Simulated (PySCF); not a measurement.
Choosing a molecule for a target property.

Each SMILES stands for a single optimised conformer of the isolated species, non-relativistic unless stated. Electronic properties by PySCF.

The conformers computed, where there is a choice (atom-mapped SMILES and torsion angles):
- `[CH3:1][CH2:2][C:3]([CH3:4])([CH3:5])[CH2:6][CH2:7][OH:8]`: C1–C2–C3–C4 -178°, C2–C3–C6–C7 -56°, C3–C6–C7–O8 178°, H–O8–C7–C6 57°
- `[CH2:1]=[N:2][c:3]1[cH:4][cH:5][cH:6][n+:7]([CH3:8])[cH:9]1`: C1–N2–C3–C4 -89°
- `[CH3:1][n+:2]1[cH:3][cH:4][n:5]([C:6]([CH3:7])([CH3:8])[CH3:9])[n:10]1`: C4–N5–C6–C7 -112°
- `[CH3:1][c:2]1[c:3]([NH3+:4])[cH:5][n:6][n:7]1[CH:8]([CH3:9])[CH3:10]`: N6–N7–C8–C9 -61°
- `[CH3:1][N:2]([SiH2:3][C:4]#[N:5])[Si@@H:6]([NH2:7])[SiH3:8]`: C1–N2–Si3–C4 8°, C1–N2–Si6–N7 172°, H–N7–Si6–N2 -56°, H–N7–Si6–N2 168°
- `[CH3:1][NH:2][Si@@H:3]([C:4]#[N:5])[N:6]([SiH3:7])[SiH3:8]`: C1–N2–Si3–C4 52°, N2–Si3–N6–Si7 139°
- `[CH3:1]/[CH:2]=[CH:3]/[P@@:4]([CH3:5])(=[S:6])[C:7]([F:8])([F:9])[F:10]`: C2–C3–P4–C5 -134°, C3–P4–C7–F8 -69°
- `[CH3:1][O:2][CH2:3][C@@H:4]([F:5])[C:6]1=[CH:7][C@H:8]1[F:9]`: C1–O2–C3–C4 -179°, O2–C3–C4–F5 84°, C3–C4–C6–C7 -112°

(1) Wanted: HOMO–LUMO gap above 8 eV (PBE0/pcSseg-1) and HOMO energy below -7 eV (PBE0/pcSseg-1), at GFN2-xTB geometries. Which candidate meets both?
A. `CN([SiH2]C#N)[Si@@H](N)[SiH3]`
B. `CC1=C([NH3+])C=NN1C(C)C`
C. `CN[Si@@H](C#N)N([SiH3])[SiH3]`
D. `C=Nc1ccc[n+](C)c1`
E. `CCC(C)(C)CCO`
F. `C[N+]1=NN(C(C)(C)C)C=C1`
G. `[P@](=S)(C)(/C=C/C)C(F)(F)F`

(2) Wanted: smallest rotational constant below 2 GHz (GFN2-xTB) and dipole moment below 1 D (PBE0/pcSseg-1), at GFN2-xTB geometries. Which candidate meets both?
A. `F[C@@H]1C=C1[C@@H](COC)F`
B. `CCC(C)(C)CCO`
C. `C1[C@@H](N(C)C1)C`
D. `N([SiH2]C#N)([Si@@H](N)[SiH3])C`

## Answers

(1) E. Computed values:
```
                      species  HOMO–LUMO gap  HOMO energy
            C=Nc1ccc[n+](C)c1        4.69 eV    -11.01 eV
  [P@](=S)(C)(/C=C/C)C(F)(F)F        5.98 eV     -6.96 eV
CN([SiH2]C#N)[Si@@H](N)[SiH3]        6.38 eV     -7.08 eV
      CC1=C([NH3+])C=NN1C(C)C        6.56 eV    -11.22 eV
CN[Si@@H](C#N)N([SiH3])[SiH3]        6.70 eV     -7.32 eV
      C[N+]1=NN(C(C)(C)C)C=C1        7.33 eV    -12.95 eV
                 CCC(C)(C)CCO        8.82 eV     -7.56 eV
```

(2) A. Computed values:
```
                        species  smallest rotational constant  dipole moment
N([SiH2]C#N)([Si@@H](N)[SiH3])C                     0.559 GHz         4.59 D
       F[C@@H]1C=C1[C@@H](COC)F                     0.707 GHz         0.55 D
                   CCC(C)(C)CCO                     1.097 GHz         1.69 D
              C1[C@@H](N(C)C1)C                     2.339 GHz         0.83 D
```

Run times: 9 timed runs behind this (PBE0/pcSseg-1 NMR shielding; inputs of 17 to 24 atoms) took 17 s to 3.5 min of wall time each (median 51 s), on one thread of Arm Neoverse N1 (where recorded). Some hosts were shared with other jobs.
